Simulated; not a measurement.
This geometry of C3H7BFN (13 atoms, charge 0, multiplicity 1) is a first-order saddle point.

These are results of RKS B3LYP-D4/STO-3G, not measurements.

```xyz
13
Properties=species:S:1:pos:R:3
B -1.309 -0.666 0.292
C 0.027 -0.339 -0.487
C 1.375 -1.009 -0.003
F -0.048 -0.355 -1.897
C -0.101 1.147 0.067
N -1.052 1.923 -0.426
H -2.333 -0.651 -0.277
H -1.268 -0.844 1.451
H 1.184 -1.859 0.666
H 2.020 -0.289 0.522
H 1.916 -1.377 -0.889
H 0.587 1.421 0.896
H -0.980 2.863 0.102
```

Problem. Which two structures does it join? (They come from a converged band through this point; their orientation in space is the band's.)

Solution. No bond is made or broken. The dihedral F4–C2–C3–H10 goes from 56 to 177°. The two ends are copies of one structure, up to a mirror image or an exchange of like atoms.

Initial state:

```xyz
13
Properties=species:S:1:pos:R:3
B -1.250 -0.839 -0.074
C 0.111 -0.198 -0.558
C 1.453 -0.851 -0.065
F 0.205 0.150 -1.922
C -0.223 1.079 0.334
N -1.185 1.892 -0.065
H -2.206 -0.758 -0.746
H -1.310 -1.314 0.997
H 1.396 -1.075 1.010
H 2.303 -0.174 -0.247
H 1.632 -1.790 -0.611
H 0.351 1.174 1.281
H -1.256 2.669 0.682
```

Final state:

```xyz
13
Properties=species:S:1:pos:R:3
B -1.331 -0.603 0.349
C -0.008 -0.366 -0.481
C 1.313 -1.061 0.011
F -0.110 -0.444 -1.886
C -0.034 1.148 0.011
N -0.958 1.954 -0.485
H -2.371 -0.562 -0.189
H -1.263 -0.732 1.512
H 1.281 -2.134 -0.232
H 1.419 -0.951 1.100
H 2.192 -0.617 -0.484
H 0.703 1.420 0.798
H -0.814 2.913 -0.008
```

Problem. How far does it lie above each of them?

Solution. 0.090 eV above the first and 0.090 eV above the second. This is the barrier of this one path; another mechanism may lie lower. Limits of this set-up: minimal basis.

Time of the run: 2.7 min on 1 thread of Arm Neoverse V2, with other jobs on the host, peak memory 0.1 GiB.
